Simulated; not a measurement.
Reactions of Cl$_{3}$HSn, SMILES `[Cl][SnH]([Cl])[Cl]`.

Gas-phase electronic energies from the program, PBE0-D4/def2-TZVP geometries. CBS: MP2 limit from def2 TZ/QZ plus the TZ coupled-cluster correction, frozen cores. This one scheme is used for every species. Elements past krypton have def2 core potentials. For Ge, Se, Sn outer-core shells are correlated without core-valence functions, which leaves a few kJ/mol of doubt a bond. Scalar relativity is left out up to krypton. Each species was taken in one conformer, which may not be the lowest.

Problem. Order these by ΔE at CCSD(T)/CBS, lowest first. (Best estimate.)
A. `[Cl][SnH]([Cl])[Cl]` + `C#[C][Al]([CH3])[C]#C` → `C#[C][Sn]([Cl])([Cl])[Cl]` + `C#[C][AlH][CH3]`
B. `[Cl][SnH]([Cl])[Cl]` + `C#[C][AlH][GeH3]` → `C#[C][SnH]([Cl])[Cl]` + `[Cl][AlH][GeH3]`
C. `[Cl][SnH]([Cl])[Cl]` + `O[Si](O)(O)O[SiH2]F` → `O[Si](O)(O)[O][Sn]([Cl])([Cl])[Cl]` + `F[SiH3]`
D. `[Cl][SnH]([Cl])[Cl]` + `C[SeH]` → `[Cl][SnH]([Cl])[SeH]` + `CCl`
E. `[Cl][SnH]([Cl])[Cl]` + `C[NH][SnH]([Cl])[O]C` → `C[NH][SnH]([Cl])[Cl]` + `C[O][SnH]([Cl])[Cl]`

Solution. B (-34.3 kJ/mol), E (-13.7 kJ/mol), D (+22.4 kJ/mol), A (+56.2 kJ/mol), C (+86.9 kJ/mol).

Largest T1 diagnostic: 0.013, for `C#[C][AlH][GeH3]`.

Wall-clock times of runs on species here: PBE0-D4/def2-TZVP vibrational analysis (14 runs), 7.5 s to 3.4 min each. They ran on 2 to 5 threads of various AMD EPYC and Arm Neoverse processors (where recorded), plus one NVIDIA H100 GPU for one of the runs. Some shared hosts and GPUs; development build.
